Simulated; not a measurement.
Successive ionisation energies (eV) of one element, from differences of total energies of ions in their ground configurations, starting at charge 66: 7817.7, 7993.6, 8171.0, 8349.9, 8530.2, 8711.8, 9129.5, 9320.8, 9513.4, 9707.4, 10225.6, 10391.4, 10557.6, 10724.0, 12078.2, 12266.0, 12668.0, 12833.0, 26470, 26916, 27363, 27811. All-electron calculation, Dirac Kohn-Sham, relativistic LDA (MacDonald-Vosko exchange, VWN5 correlation), spin-unpolarised, spherical densities, finite nucleus; open shells fill j = l - 1/2 first; Fermi nuclear charge, rms radius 5.8948 fm. Program: a radial shooting solver on a logarithmic mesh with Libxc functionals. Which element is it?

Answer. Plutonium (Z = 94). The first species listed is Pu66+ in [Ar] 3d10, the last Pu87+ in [He] 2s2 2p3.

Timing: 23 timed runs behind this needed 0.03 to 0.07 s of wall time each (median 0.05 s), on one thread (processor not recorded).
